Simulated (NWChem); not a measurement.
```json
[
 {"": "A", "SMILES": "[Ag][Ag]", "formula": "Ag2", "geometry optimised at": "PBE0/def2-SVP"},
 {"": "B", "SMILES": "[CH3][Sn]([Cl])([Cl])[Cl]", "formula": "CH3Cl3Sn", "geometry optimised at": "PBE0/def2-SVP"},
 {"": "C", "SMILES": "C=C=CO[SiH3]", "formula": "C3H6OSi", "geometry optimised at": "PBE0/def2-SVP"},
 {"": "D", "SMILES": "[F][Ge][F]", "formula": "GeF2, singlet", "geometry optimised at": "PBE0/def2-SVP"}
]
```

Question: Rank by vertical ionisation energy (ΔSCF), lowest first, as NWChem gives it at B3LYP/def2-SVP; def2 core potentials past Kr. Flexible species stand in one conformer each, which need not be the lowest.

Answer: A (7.90 eV), C (8.71 eV), B (10.77 eV), D (11.62 eV)
